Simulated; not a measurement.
trans-PtH(phosphinine)2Cl (C10H11ClP2Pt), relaxed as a singlet with RKS PBE-D4/def2-SVP, starting from the GFN2-xTB geometry. Force threshold 0.03 eV/Å.

In the def2 sets Pt takes a core potential; there is no spin–orbit coupling. The restricted singlet is unstable towards broken spin symmetry in Hartree–Fock (as tested in another run); at PBE-D4/def2-SVP this wasn't settled.

Start:

Cartesian coordinates in Å:
```
Pt 0.000 0.170 -0.131
H -0.485 1.166 -1.180
P -0.957 1.329 1.541
C -1.071 0.893 3.206
C -1.701 1.688 4.142
C -2.299 2.906 3.851
C -2.327 3.454 2.577
C -1.770 2.850 1.468
H -0.625 -0.043 3.514
H -1.730 1.340 5.167
H -2.766 3.454 4.657
H -2.817 4.411 2.447
H -1.835 3.342 0.507
Cl 0.745 -1.356 1.465
P 0.985 -1.131 -1.680
C 2.087 -2.432 -1.426
C 2.581 -3.201 -2.460
C 2.244 -3.019 -3.793
C 1.374 -2.030 -4.230
C 0.756 -1.125 -3.390
H 2.393 -2.642 -0.410
H 3.272 -3.998 -2.215
H 2.680 -3.681 -4.528
H 1.172 -1.965 -5.291
H 0.093 -0.381 -3.810
```

```
step  energy (eV)  largest force component (eV/Å)  SCF passes
   1  -44856.9431                           1.577          25
   2  -44857.2497                           0.250          22
   3  -44857.2748                           0.098          22
   4  -44857.2800                           0.085          21
   5  -44857.2839                           0.068          21
   6  -44857.2864                           0.057          21
   7  -44857.2870                           0.098          20
   8  -44857.2898                           0.073          22
   9  -44857.2907                           0.008          22
  10  -44857.2910                           0.010          21
  11  -44857.2911                           0.012          20
```

Force components are those of the run's own axes.

End:

| atom | x (Å) | y (Å) | z (Å) |
| --- | --- | --- | --- |
| Pt1 | -0.0068 | 0.0128 | -0.0141 |
| H2 | -0.6100 | 0.9762 | -1.1175 |
| P3 | -0.9876 | 1.2911 | 1.5744 |
| C4 | -0.9197 | 1.0038 | 3.2800 |
| C5 | -1.5557 | 1.8446 | 4.1992 |
| C6 | -2.2978 | 2.9850 | 3.8384 |
| C7 | -2.4770 | 3.3976 | 2.5060 |
| C8 | -1.9423 | 2.7247 | 1.3994 |
| H9 | -0.3438 | 0.1183 | 3.5946 |
| H10 | -1.4689 | 1.5975 | 5.2707 |
| H11 | -2.7605 | 3.5835 | 4.6378 |
| H12 | -3.0743 | 4.3054 | 2.3183 |
| H13 | -2.1203 | 3.1007 | 0.3799 |
| Cl14 | 0.9212 | -1.4718 | 1.6861 |
| P15 | 0.9401 | -1.2118 | -1.6642 |
| C16 | 1.9023 | -2.6326 | -1.4377 |
| C17 | 2.4523 | -3.3347 | -2.5151 |
| C18 | 2.2831 | -2.9649 | -3.8628 |
| C19 | 1.5376 | -1.8427 | -4.2658 |
| C20 | 0.8861 | -0.9760 | -3.3784 |
| H21 | 2.0532 | -2.9477 | -0.3922 |
| H22 | 3.0545 | -4.2317 | -2.2929 |
| H23 | 2.7572 | -3.5838 | -4.6395 |
| H24 | 1.4597 | -1.6300 | -5.3451 |
| H25 | 0.3175 | -0.1135 | -3.7596 |

By distances, no bond broke or formed. The bond that changes most is Pt1–Cl14, from 2.33 to 2.44 Å (atoms count from 1).

The force fell under the threshold at step 9, but the optimiser went on. No frequencies were taken in this run, so the end may be a saddle point.

Run time 1.9 min (6 threads of AMD EPYC on a shared host).
